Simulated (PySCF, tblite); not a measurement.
A set of runs on `[CH2][C]([GeH2][NH2])=O` [radical]; the geometry of each is named by its level. Settings lines and outputs come from a driver script.

Species: C₂H₆GeNO (doublet state).
Numbering: `[CH2:1][C:2](=[O:3])[GeH2:4][NH2:5]` (hydrogens: H6, H7 on C1; H8, H9 on Ge4; H10, H11 on N5)

Step 1: GFN2-xTB geometry optimisation, gas phase (tblite 0.8.0) (from a force-field or distance-geometry start)
```json
{"job": {"kind": "relax", "xc": "GFN2-xTB", "basis": "xTB"}, "charge": 0, "multiplicity": 2}
```
```
step      E/eV     max force
  0    -438.33912    5.446
  1    -438.86940    3.189
  2    -439.07241    4.641
...
116    -439.86881    0.037
117    -439.86887    0.026
118    -439.86893    0.016
119    -439.86899    0.015
120    -439.86901    0.009
```

Energy lowered by 35.3 kcal/mol over 120 steps; largest atomic force 0.009 eV/Å at the end. «max force» is the largest atomic force in eV/Å.

Hardware: one thread, Arm Neoverse V2 (aarch64), no GPU, shared host with 96 logical CPUs at a one-minute load of 32.

Step 2: GFN2-xTB harmonic vibrations, gas phase (tblite 0.8.0) (on the GFN2-xTB geometry)
```json
{"job": {"kind": "ir", "xc": "GFN2-xTB", "basis": "xTB"}, "charge": 0, "multiplicity": 2}
```
```
(table of modes left out)
```

27 modes from 43 to 3448 cm⁻¹ (unscaled, harmonic); zero-point energy 43.6 kcal/mol; all wavenumbers are real at this level.

Hardware: an Arm Neoverse V2 with one thread, no GPU, shared host.

Step 3: UKS B3LYP, def2-TZVP with a decontracted core on Ge, pcH-1 on C H N O, non-relativistic, mean-field spin-orbit, GIAO (PySCF 2.14.0) (on the GFN2-xTB geometry)
```json
{"job": {"kind": "epr", "basis": "pcH-1"}, "charge": 0, "multiplicity": 2}
```
```
...
E = -2286.81077346 Eh   <S^2> = 0.7561 (exact 0.7500)
g shifts (ppm)      1          2          3
  rmc          -241       -241       -241
  gc             -9         36         64
  oz_so         352       3643       8083
  total         101       3438       7906
hyperfine (MHz)  atom isotope    a_iso     a_fc   dipolar eigenvalues
    0   13C      77.48      77.62    -19.61    -16.29     35.90
    1   13C     -40.39     -40.46    -20.03     -2.99     23.02
    2   17O     -33.52     -32.79   -136.74     67.47     69.27
    3  73Ge     -61.67     -62.60    -22.79     11.26     11.53
    4   14N       3.66       3.51     -4.44     -4.32      8.76
    5    1H      -8.38      -8.37     -7.22     -6.00     13.22
    6    1H      40.35      40.36     -7.86     -2.62     10.48
    7    1H      57.77      57.76     -3.14     -0.19      3.33
    8    1H      67.29      67.27     -2.96     -0.07      3.03
    9    1H      -4.68      -4.75     -5.65      0.13      5.52
   10    1H      -4.57      -4.65     -5.59     -0.63      6.22
```

⟨S²⟩ 0.756; g_iso 2.0061. rmc, gc and oz_so are the mass-correction, gauge-correction and orbital-Zeeman/spin–orbit parts of the g shift along its three principal axes; a_iso is the isotropic hyperfine coupling and a_fc its Fermi-contact part. The log counts atoms from 0, this text from 1.

Hardware: one thread of an Arm Neoverse V2, on a shared host. Cost: 83 s (grids of density and orbitals included), 1.0 GiB resident at most.

Geometry of the electronic-property runs (GFN2-xTB):
```
atom  x, y, z in Å
C1     1.995   -0.509   -0.015
C2     1.031   -0.123    0.821
O3     0.653   -0.216    1.972
Ge4   -0.588    0.845   -0.242
N5    -2.017   -0.251   -0.332
H6     2.114   -0.081   -0.993
H7     2.646   -1.321    0.265
H8    -1.098    2.005    0.589
H9    -0.309    1.234   -1.693
H10   -2.445   -0.525    0.542
H11   -1.978   -1.055   -0.941
```

 (This holds for the electronic-property runs.)

One conformer stands for the species.
